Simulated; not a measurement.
Reaction (ligand exchange at the Si–N bond): `C=C(Br)N[SiH3]` + `[OH][Cd][F]` → `[F][Cd][O][SiH3]` + `C=C(N)Br`

Gas-phase electronic energies from the program, PBE0-D4/def2-TZVP geometries. CCSD(T)/CBS adds triple-zeta CCSD(T) − MP2 to the extrapolated MP2 energy (def2 sets, frozen cores). DFT in def2-TZVPP. Elements past krypton have def2 core potentials. For Br, Cd outer-core shells are correlated without core-valence functions, which leaves a few kJ/mol of doubt a bond. Scalar relativity is left out up to krypton. Each species was taken in one conformer, which may not be the lowest.

`C=C(Br)N[SiH3]`:

Cartesian coordinates in Å:
```
C 0.099 -0.498 -1.634
C 0.903 0.045 -0.724
Br 2.742 0.310 -1.128
N 0.567 0.437 0.548
Si -0.959 0.108 1.311
H -0.958 -0.620 -1.427
H 0.473 -0.827 -2.591
H 1.264 0.979 1.030
H -2.086 0.771 0.604
H -0.829 0.650 2.684
H -1.216 -1.354 1.327
```

`[OH][Cd][F]`:

```xyz
4

O     0.994    0.630   -0.721
Cd   -0.479   -0.381    0.066
F    -1.956   -1.429    0.728
H     1.441    1.180   -0.073
```

`[F][Cd][O][SiH3]`:

```xyz
7

F     3.448    0.980    1.658
Cd    1.781    0.227    1.065
O     0.108   -0.607    0.532
Si   -1.049   -0.236   -0.552
H    -0.523   -0.243   -1.949
H    -1.624    1.120   -0.307
H    -2.140   -1.241   -0.448
```

`C=C(N)Br`:

```xyz
8

C    -0.028    1.216    0.088
C     0.004   -0.041   -0.339
N     0.280   -1.172    0.394
Br   -0.251   -0.431   -2.178
H    -0.159    2.040   -0.595
H     0.097    1.432    1.143
H    -0.194   -2.009    0.094
H     0.251   -1.035    1.393
```

| species | r2SCAN energy (Eh) |
| --- | --- |
| `C=C(Br)N[SiH3]` | -2998.15801 |
| `[OH][Cd][F]` | -343.51504 |
| `[F][Cd][O][SiH3]` | -634.22886 |
| `C=C(N)Br` | -2707.46533 |

(1) Work out ΔE.

Largest T1 diagnostic among the species: 0.017.

Results:

(1) ΔE = (-634.22886) + (-2707.46533) − (-2998.15801) − (-343.51504) = -0.02114 Eh = -55.5 kJ/mol. CCSD(T)/CBS gives -52.3 kJ/mol.

The D4 term adds +5.6 kJ/mol with B3LYP and +3.2 kJ/mol with PBE0; it sums over pairs of atoms, weighted by their polarisabilities, and B3LYP, whose exchange is more repulsive, gets the larger term. In def2-TZVPP, CCSD(T) changes the Hartree–Fock value by +21.3 kJ/mol (the triples alone add +3.0 kJ/mol) and MP2 changes it by +23.5 kJ/mol. From PBE to PBE0 (25 % exact exchange), in def2-TZVPP and without D4, ΔE moves by −6.1 kJ/mol.

B3LYP here is the variant with VWN-RPA as its local correlation; programs differ in this.

Wall-clock times of runs on species here (4 to 11 atoms): PBE0-D4/def2-TZVPP single point (4 runs), 1.6 to 4.9 s each; PBE0-D4/def2-TZVP relaxation (4 runs), 12 to 86 s each; PBE0-D4/def2-TZVP vibrational analysis (3 runs), 22 s to 2.6 min each; CCSD(T)/def2-TZVPP single point (4 runs), 13 s to 5.9 min each. They ran on 2 to 4 threads of Arm Neoverse V1 or Arm Neoverse V2 (where recorded). Some hosts were shared with other jobs. The program was a development build.
